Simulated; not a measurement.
The numbers below are computed, except where a source is named.
All-electron atom: Cn in [Rn] 5f14 6d10 7s1.5 7p0.5 (fractional occupations, a model configuration). Level of theory: scalar-relativistic Kohn-Sham, Wu-Cohen GGA, spin-polarised, spherical densities, finite nucleus; open shells are filled with parallel spins first (spin-orbit coupling, left out, can overturn this in heavy ions); Fermi nuclear charge, rms radius 6.07 fm (estimated from 0.836 A^(1/3) + 0.57 fm) (a radial shooting solver on a logarithmic mesh with Libxc functionals).

Normalised radial functions P(r) = r R(r), r in bohr:

| r | 6p up | 6p down | 7s up |
|---|---|---|---|
| 0.002343 | 0.0219 | 0.0219 | 0.0676 |
| 0.002772 | 0.0279 | 0.0279 | 0.0686 |
| 0.003279 | 0.0355 | 0.0355 | 0.0682 |
| 0.003879 | 0.0450 | 0.0450 | 0.0661 |
| 0.004552 | 0.0561 | 0.0561 | 0.0620 |
| 0.005385 | 0.0702 | 0.0703 | 0.0551 |
| 0.00637 | 0.0872 | 0.0873 | 0.0451 |
| 0.007535 | 0.1071 | 0.1072 | 0.0317 |
| 0.008842 | 0.1288 | 0.1289 | 0.0158 |
| 0.01046 | 0.1537 | 0.1538 | -0.0042 |
| 0.01237 | 0.1797 | 0.1799 | -0.0265 |
| 0.01464 | 0.2047 | 0.2048 | -0.0497 |
| 0.01718 | 0.2244 | 0.2246 | -0.0705 |
| 0.02032 | 0.2364 | 0.2366 | -0.0877 |
| 0.02404 | 0.2338 | 0.2340 | -0.0961 |
| 0.02843 | 0.2101 | 0.2103 | -0.0917 |
| 0.03337 | 0.1628 | 0.1629 | -0.0725 |
| 0.03947 | 0.0845 | 0.0846 | -0.0356 |
| 0.04669 | -0.0198 | -0.0199 | 0.0149 |
| 0.05523 | -0.1379 | -0.1380 | 0.0702 |
| 0.06481 | -0.2419 | -0.2420 | 0.1140 |
| 0.07667 | -0.3110 | -0.3113 | 0.1337 |
| 0.0907 | -0.3057 | -0.3059 | 0.1117 |
| 0.1073 | -0.2041 | -0.2042 | 0.0446 |
| 0.1259 | -0.0246 | -0.0247 | -0.0474 |
| 0.1489 | 0.2034 | 0.2035 | -0.1392 |
| 0.1762 | 0.3871 | 0.3873 | -0.1811 |
| 0.2084 | 0.4311 | 0.4314 | -0.1392 |
| 0.2446 | 0.2917 | 0.2919 | -0.0231 |
| 0.2893 | -0.0184 | -0.0184 | 0.1312 |
| 0.3422 | -0.3747 | -0.3750 | 0.2380 |
| 0.4049 | -0.6025 | -0.6029 | 0.2249 |
| 0.4751 | -0.5712 | -0.5715 | 0.0867 |
| 0.562 | -0.2538 | -0.2540 | -0.1322 |
| 0.6648 | 0.2439 | 0.2441 | -0.3177 |
| 0.7865 | 0.7334 | 0.7339 | -0.3691 |
| 0.9229 | 1.0388 | 1.0395 | -0.2574 |
| 1.092 | 1.1193 | 1.1200 | -0.0064 |
| 1.291 | 0.9852 | 0.9855 | 0.2958 |
| 1.528 | 0.7337 | 0.7333 | 0.5560 |
| 1.793 | 0.4805 | 0.4794 | 0.7073 |
| 2.121 | 0.2658 | 0.2644 | 0.7473 |
| 2.509 | 0.1255 | 0.1244 | 0.6827 |
| 2.968 | 0.0499 | 0.0491 | 0.5513 |
| 3.483 | 0.0173 | 0.0169 | 0.4026 |
| 4.12 | 0.0046 | 0.0044 | 0.2572 |
| 4.873 | 0.0009 | 0.0009 | 0.1449 |
| 5.765 | 0.0001 | 0.0001 | 0.0712 |
| 6.765 | 0.0000 | 0.0000 | 0.0313 |
| 8.003 | 0.0000 | 0.0000 | 0.0112 |
| 9.467 | 0.0000 | 0.0000 | 0.0032 |
| 11.2 | 0.0000 | 0.0000 | 0.0007 |
| 13.14 | 0.0000 | 0.0000 | 0.0001 |
| 15.55 | 0.0000 | 0.0000 | 0.0000 |

6p up: eigenvalue -62.620 eV, 4 radial nodes at r = 0.0453, 0.128, 0.287, 0.615 bohr, <r> = 1.17 bohr, 90 % of the charge inside 1.66 bohr. 6p down: eigenvalue -62.575 eV, 4 radial nodes at r = 0.0453, 0.128, 0.287, 0.615 bohr, <r> = 1.17 bohr, 90 % of the charge inside 1.66 bohr. 7s up: eigenvalue -10.641 eV, 6 radial nodes at r = 0.0101, 0.0446, 0.116, 0.251, 0.509, 1.10 bohr, <r> = 2.43 bohr, 90 % of the charge inside 3.56 bohr.

The run behind this took 0.38 s (wall time) on one thread (processor not recorded).
